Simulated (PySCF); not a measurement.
# Electron correlation in Ta⁶⁵⁺ (tantalum, charge +65)

[He] 2s2 2p4, high-spin 3P determinant. Calculation: PySCF 2.14, in an even-tempered Gaussian basis (15 s from 42 bohr⁻², ratio 2.5; 9 p from 54 bohr⁻², ratio 2.5; 5 d from 210 bohr⁻², ratio 2.7; 4 f from 320 bohr⁻², ratio 2.7); the non-relativistic Hamiltonian (point nucleus). Frozen: nothing; 8 electrons correlated; the 10 highest virtual orbitals of each spin left out.

```tsv
level	correlation energy (mhartree)
CCSD	-266.11
(T)	-0.03
CCSD(T)	-266.14
```

Diagnostics: T1 = 2.6e-05, D1 = 0.0001, largest double amplitude 0.003.

A non-relativistic calculation at this Z misses sizeable relativistic shifts. Spin-orbit coupling is strong in this species (close to jj coupling), so the high-spin LS determinant is a model state, not a physical level.

Cost of the coupled-cluster step: roughly 40 core-seconds, for 8 correlated electrons.

At this charge a non-relativistic calculation is a model, useful for the Z dependence of the correlation energy.

Spin-orbit coupling is strong in this species, so the high-spin LS determinant is a model state.
